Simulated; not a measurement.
Singlet and triplet states: SiXY, Y = H. All species are isolated molecules in the gas phase. Strings in code marks are SMILES.

Quantity: adiabatic spin-state energy; case `O[SiH]`: multiplicity 3 minus multiplicity 1. Reference level: composite: frozen-core CCSD(T) with HF/cc-pVQZ and the correlation energy extrapolated as X^-3 from cc-pVTZ and cc-pVQZ, plus CCSDT(Q) minus CCSD(T) in cc-pVDZ // PBE0-D3(BJ)/def2-TZVP, which gives 39.8 kcal/mol and has limits of its own. All levels are single points, each species at its own geometry of the level named after //, DFT without a dispersion term. Costs are rough core-time ratios to PBE on a shared machine, summed over the species compared; in molecules this small the fixed start-up share makes them lower than scaling laws suggest.

```json
[
 {"level": "frozen-core CCSD(T)/6-31g", "cost relative to PBE": "0.4", "difference from the reference (kcal/mol)": "-4.20"},
 {"level": "PBE/cc-pVTZ", "cost relative to PBE": "1.0", "difference from the reference (kcal/mol)": "-4.23"},
 {"level": "BLYP/cc-pVTZ", "cost relative to PBE": "1.1", "difference from the reference (kcal/mol)": "+0.10"},
 {"level": "frozen-core CCSD(T)/cc-pVDZ", "cost relative to PBE": "1.1", "difference from the reference (kcal/mol)": "-0.14"},
 {"level": "HSE06/cc-pVTZ", "cost relative to PBE": "1.4", "difference from the reference (kcal/mol)": "-5.56"},
 {"level": "frozen-core SC-NEVPT2@CASSCF(2e,2o)/cc-pVTZ", "cost relative to PBE": "1.7", "difference from the reference (kcal/mol)": "-2.25"},
 {"level": "LC-ωPBE/cc-pVTZ", "cost relative to PBE": "1.8", "difference from the reference (kcal/mol)": "-7.18"},
 {"level": "r2SCAN/cc-pVTZ", "cost relative to PBE": "2.0", "difference from the reference (kcal/mol)": "-9.23"},
 {"level": "r2SCAN0/cc-pVTZ", "cost relative to PBE": "2.3", "difference from the reference (kcal/mol)": "-9.66"},
 {"level": "frozen-core fic-MRCISD+Q@CASSCF(2e,2o)/cc-pVTZ", "cost relative to PBE": "5", "difference from the reference (kcal/mol)": "-0.08"},
 {"level": "frozen-core CCSD(T)/cc-pVTZ", "cost relative to PBE": "10", "difference from the reference (kcal/mol)": "-0.05"},
 {"level": "frozen-core CCSDT(Q)/cc-pVDZ", "cost relative to PBE": "28", "difference from the reference (kcal/mol)": "-0.08"},
 {"level": "frozen-core CCSD(T)/cc-pVQZ", "cost relative to PBE": "80", "difference from the reference (kcal/mol)": "-0.24"},
 {"level": "frozen-core CCSDTQ/6-31g", "cost relative to PBE": "160", "difference from the reference (kcal/mol)": "-4.15"}
]
```
